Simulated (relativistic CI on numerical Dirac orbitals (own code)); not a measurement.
Radial Dirac CI calculation of Pd40+.

Command:

```sh
python run_levels.py task.json out
```

Input:

```
atom Pd  Z=46  charge=40  electrons=6
nucleus A=106  rms_radius_fm=4.5318
hamiltonian dirac-coulomb  breit=on  qed=off  c_scale=1
orbitals kli  potential=per-configuration
slater_scale 1
correlation none
mixing on
grid step=0.006 r_max=9.3
scf mixing=0.4 start=green max_iterations=150 tolerance=2e-08 node_fill=0.05
configurations
  [He] 2s2 2p2
  [He] 2s 2p3
  [He] 2p4
  [He] 2p3 3s
  [He] 2p3 3p
end
```

Output:

```
SCF 1: [He] 2s2 2p2
 iter      energy (Ha)   residual   last orbital (Ha)
    1     -3109.273808   2.06e+00   -256.43241
    2     -3111.485351   1.23e+00   -242.90244
    3     -3112.704829   1.53e-02   -223.77592
    4     -3112.704969   2.41e-03   -223.81571
    5     -3112.704946   4.18e-05   -223.78327
    6     -3112.704946   9.44e-06   -223.78345
    7     -3112.704946   4.78e-08   -223.78343
    8     -3112.704946   9.21e-09   -223.78343
SCF 2: [He] 2s 2p3
 iter      energy (Ha)   residual   last orbital (Ha)
    1     -3098.706906   2.13e+00   -256.43241
    2     -3101.178552   1.27e+00   -242.43213
    3     -3102.536853   1.90e-02   -222.68088
    4     -3102.537165   2.93e-03   -222.77273
    5     -3102.537183   2.19e-05   -222.72788
    6     -3102.537183   2.40e-06   -222.72820
    7     -3102.537183   3.09e-08   -222.72821
    8     -3102.537183   3.34e-10   -222.72821
SCF 3: [He] 2p4
 iter      energy (Ha)   residual   last orbital (Ha)
    1     -3086.744275   2.20e+00   -256.43241
    2     -3089.534934   1.31e+00   -241.96434
    3     -3091.058469   2.12e-02   -221.63436
    4     -3091.059189   4.43e-03   -221.74158
    5     -3091.059199   3.84e-05   -221.68402
    6     -3091.059199   7.31e-06   -221.68469
    7     -3091.059199   7.31e-08   -221.68460
    8     -3091.059199   4.39e-09   -221.68460
SCF 4: [He] 2p3 3s
 iter      energy (Ha)   residual   last orbital (Ha)
    1     -2964.407373   2.13e+00   -111.49694
    2     -2966.518388   1.26e+00   -106.86879
    3     -2967.635910   1.55e-02   -100.47739
    4     -2967.637382   3.16e-03   -100.41983
      ... 4 steps not shown
SCF 5: [He] 2p3 3p
 iter      energy (Ha)   residual   last orbital (Ha)
    1     -2961.241987   2.11e+00   -109.05032
    2     -2963.465171   1.25e+00   -103.91777
    3     -2964.656990   1.58e-02    -96.87972
    4     -2964.658058   3.26e-03    -96.82757
    5     -2964.657969   2.83e-05    -96.81043
    6     -2964.657969   3.86e-06    -96.81041
    7     -2964.657969   1.55e-07    -96.81040
    8     -2964.657969   3.51e-10    -96.81040
orbital energies (Ha): 1s -1013.1997  2s -236.0423  2p1/2 -230.4880  2p3/2 -223.7834
configuration averages (Ha): Dirac-Coulomb, Breit, QED
  2s2 2p2                      -3112.704946    1.934864    0.000000
  2s 2p3                       -3102.537183    1.968065    0.000000
  2p4                          -3091.059199    2.022716    0.000000
  2p3 3s                       -2967.637244    1.862227    0.000000
  2p3 3p                       -2964.657969    1.870873    0.000000
levels: no., configuration, term, J, E (cm-1), weight
   1 2s2 2p2                3P   0                0.0  0.73
   2 2s2 2p2                3P   1          1277943.5  1.00
   3 2s2 2p2                1D   2          1389185.4  0.60
   4 2s 2p3                 5S*  2          2478418.7  0.45
   5 2s2 2p2                3P   2          2745572.2  0.59
   6 2s 2p3                 3D*  1          2909479.1  0.42
   7 2s2 2p2                1S   0          3006545.8  0.72
   8 2s 2p3                 3D*  2          3695705.4  0.51
   9 2s 2p3                 3D*  3          3930635.6  1.00
  10 2s 2p3                 3P*  0          4167499.9  1.00
  11 2s 2p3                 3D*  1          4261867.5  0.37
  12 2s 2p3                 1D*  2          4346237.4  0.67
  13 2s 2p3                 3P*  1          4384316.8  0.40
  14 2s 2p3                 3P*  2          5477371.0  0.50
lowest total energy -3119.241444 Ha
end: converged
```

Against the reference input this run has: grid step 0.006, QED terms off, end of the grid at 9.3 bohr. The reference run ends at -3117.108129 Ha with Breit and QED terms.
